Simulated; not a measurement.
`[CH3][Ge]([CH3])([CH3])[Ge]([CH3])([CH3])[Ge]([CH3])([CH3])[CH3]`. Total charge 0; triplet. Geometry r2SCAN-D4/def2-SVP, that of the neutral singlet; atoms count from 1.

```xyz
35

C    -2.604    0.890    0.822
Ge   -1.643    0.782   -0.891
C    -1.043    2.591   -1.375
C    -2.906    0.160   -2.266
Ge    0.260   -0.718   -0.705
C    -0.360   -2.592   -0.748
C     1.466   -0.458   -2.248
Ge    1.469   -0.303    1.361
C     1.693    1.630    1.652
C     3.255   -1.127    1.317
C     0.482   -1.045    2.891
H    -3.487    1.543    0.724
H    -1.956    1.304    1.610
H    -2.947   -0.105    1.148
H    -0.343    2.989   -0.624
H    -0.533    2.587   -2.351
H    -1.905    3.274   -1.440
H    -2.420    0.105   -3.253
H    -3.296   -0.839   -2.018
H    -3.758    0.855   -2.340
H    -1.048   -2.800    0.087
H    -0.890   -2.800   -1.691
H     0.494   -3.285   -0.672
H     1.855    0.571   -2.277
H     0.933   -0.653   -3.192
H     2.321   -1.150   -2.186
H     0.716    2.127    1.757
H     2.272    1.814    2.572
H     2.227    2.099    0.811
H     3.184   -2.218    1.179
H     3.786   -0.934    2.263
H     3.858   -0.715    0.493
H    -0.522   -0.600    2.967
H     1.023   -0.840    3.830
H     0.367   -2.136    2.792
```

At PBE0-D4/def2-SVP a singlet of charge 0 lies 5.62 eV below the triplet at the same geometry.

Estimate the Mulliken populations of the heavy atoms from the PBE0/def2-SVP orbitals of the program.


| atom | charge (e) | spin (α − β) |
| --- | --- | --- |
| C1 | -0.28 | -0.01 |
| Ge2 | 0.22 | 0.50 |
| C3 | -0.28 | 0.00 |
| C4 | -0.23 | 0.07 |
| Ge5 | 0.10 | 0.72 |
| C6 | -0.26 | -0.06 |
| C7 | -0.26 | -0.06 |
| Ge8 | 0.22 | 0.50 |
| C9 | -0.28 | -0.01 |
| C10 | -0.23 | 0.07 |
| C11 | -0.28 | 0.00 |
Mulliken values depend strongly on the basis.

Where does the spin sit?

Summed by element: C 0.00, Ge 1.71, H 0.29, of 2 unpaired in all. Largest on single atoms: Ge5 0.72, Ge2 0.50, Ge8 0.50.

And the Mayer bond orders between heavy atoms (over 0.3)?

C1–Ge2 0.98 (1.97 Å); Ge2–C3 0.99 (1.97 Å); Ge2–C4 0.87 (1.97 Å); Ge2–Ge5 0.78 (2.43 Å); Ge5–C6 0.98 (1.97 Å); Ge5–C7 0.98 (1.97 Å); Ge5–Ge8 0.78 (2.43 Å); Ge8–C9 0.98 (1.97 Å); Ge8–C10 0.87 (1.97 Å); Ge8–C11 0.99 (1.97 Å).
